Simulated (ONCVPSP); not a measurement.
## Building the ONCV potential for uranium (PBE, scalar-relativistic).

The input file (ONCVPSP 4.0.1):

```
# ATOM AND REFERENCE CONFIGURATION
# atsym  z   nc   nv     iexc    psfile
  U 92.00   15    3        4      upf
#
#   n    l    f
    1    0    2.00
    2    0    2.00
    2    1    6.00
    3    0    2.00
    3    1    6.00
    3    2   10.00
    4    0    2.00
    4    1    6.00
    4    2   10.00
    4    3   14.00
    5    0    2.00
    5    1    6.00
    5    2   10.00
    6    0    2.00
    6    1    6.00
    5    3    3.00
    6    2    1.00
    7    0    1.50
#
# PSEUDOPOTENTIAL AND OPTIMIZATION
# lmax
    3
#
#   l,   rc,      ep,       ncon, nbas, qcut
    0    2.70    0.00    4    8    2.90
    1    4.15    0.04    3    7    2.40
    2    4.00    0.00    5    9    4.40
    3    1.65    0.00    3    8   10.20
#
# LOCAL POTENTIAL
# lloc, lpopt,  rc(5),   dvloc0
    3    5    1.65    0.00
#
# VANDERBILT-KLEINMAN-BYLANDER PROJECTORs
# l, nproj, debl
    0    2    2.10
    1    2    0.90
    2    1    2.10
    3    0    3.30
#
# MODEL CORE CHARGE
# icmod, fcfact, rcfact
    3    3.00    1.15
#
# LOG DERIVATIVE ANALYSIS
# epsh1, epsh2, depsh
   -2.00    5.00    0.02
#
# OUTPUT GRID
# rlmax, drl
    6.00    0.01
#
# TEST CONFIGURATIONS
# ncnf
    4
# nvcnf
#   n    l    f
    3
    5    3    3.00
    6    2    1.00
    7    0    2.00
#
    3
    5    3    3.00
    6    2    1.00
    7    0    1.00
#
    3
    5    3    3.00
    6    2    1.00
    7    0    0.00
#
    3
    5    3    4.00
    6    2    1.00
    7    0    0.00
#
```

Command:

```bash
oncvpsp.x < U.dat > U.out
```

The program printed (shortened: citation, most of the input echo, consistency checks and plot data are left out):

```
ONCVPSP  (Optimized Norm-Conservinng Vanderbilt PSeudopotential)
scalar-relativistic version 4.0.1

#   n    l    f        energy (Ha)
    1    0    2.00    -4.2671041E+03
    2    0    2.00    -7.9791840E+02
    2    1    6.00    -6.6242369E+02
    3    0    2.00    -2.0153900E+02
    3    1    6.00    -1.6394753E+02
    3    2   10.00    -1.3146028E+02
    4    0    2.00    -5.1440260E+01
    4    1    6.00    -3.9168102E+01
    4    2   10.00    -2.6855817E+01
    4    3   14.00    -1.3805554E+01
    5    0    2.00    -1.1509139E+01
    5    1    6.00    -7.7212889E+00
    5    2   10.00    -3.7436174E+00
    6    0    2.00    -1.8654865E+00
    6    1    6.00    -9.6083923E-01
    5    3    3.00    -2.2890005E-01
    6    2    1.00    -1.8342376E-01
    7    0    1.50    -2.4565491E-01

Reference configufation results
  iterations    28
  all-electron total energy (Ha)   -2.79789614D+04

Begin loop to  construct optimized pseudo wave functions
and semi-local pseudopoentials for all angular momenta

   Wellstate for l =  0  n =  9
     eigenvalue =   1.8543
     asymptotic potential =   2.3543
     half-point radius =  4.8083

Calculating optimized projector #   1

 for l=   0

    Fraction of norm inside rc  0.155034
    Optimizing pswf for qcut=   2.89 a_B^-1,  ecut=   4.19 Ha

optimize: ERROR ps0norm > uunorm, code will stop
```

The run stopped because the continuity conditions at rc already need more norm inside rc than the all-electron wave has, so norm conservation cannot be met.

The run took about 0.61 s on one core of a shared server CPU.
